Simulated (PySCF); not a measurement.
The numbers below are computed, except where a source is named.
## Ge2O2F4

The system: Ge2O2F4, a molecule drawn as a unit of a network glass or zeolite (built as: Ge Ge, F ends, O bridges); neutral, singlet. The structure was relaxed in the gas phase by PBE0-D3(BJ)/def2-SVP. No frequency run checks that it is a minimum.

SMILES: [F][Ge]1([F])[O][Ge]([F])([F])[O]1

```tsv
atom	x (Å)	y (Å)	z (Å)
F1	2.440	-1.044	0.024
Ge2	1.228	0.151	0.019
F3	2.048	1.643	0.059
O4	-0.057	-0.049	1.245
Ge5	-1.296	-0.212	-0.034
F6	-2.504	0.986	-0.039
F7	-2.119	-1.702	-0.072
O8	-0.010	-0.013	-1.261
```

Shieldings: GIAO PBE0/pcSseg-1.  Core levels by delta-SCF with SCAN, pcX-2 on the ionised atom and pcseg-1 elsewhere, spin-free X2C; from the vacuum level, for chosen atoms.

Give the NMR and core-level values of the distinct atoms.


| atoms | bonded to | σ (ppm) | δ (ppm) | core level (eV) |
| --- | --- | --- | --- | --- |
| F1 F3 F6 F7 | 1 Ge | 326.0 | - | 1s 693.37 |
| Ge2 Ge5 | 2 F + 2 O | 1393.3 | - | - |
| O4 O8 | 2 Ge | 154.7 | - | 1s 539.35 |

Values are those of this one static structure; atoms that internal rotation interchanges would show their mean in an NMR spectrum.

By CAM-B3LYP/def2-SVPD (TDDFT singlets, Tamm-Dancoff triplets, ionisation by delta-SCF), where does absorption start, and what does vertical ionisation take?

The first singlet with intensity lies at 6.70 eV (f 0.052); what lies below it is dark. The lowest singlet lies at 6.50 eV (f 0.000), the strongest of the first 6 at 7.48 eV (f 0.055), the lowest triplet at 6.03 eV; vertical ionisation takes 13.07 eV.

Shieldings and excitations lack spin-orbit coupling, which matters at and next to atoms heavier than Zn.

Time and hardware: 3 timed runs behind this (inputs of 8 atoms) took 9.7 s to 2.6 min of wall time each, on one thread of Arm Neoverse V2. Of these: PBE0/pcSseg-1 NMR shielding, 20 s; TDDFT CAM-B3LYP/def2-SVPD, 2.6 min. This isn't a like-for-like benchmark. The hosts were shared with other jobs, which can slow a run.
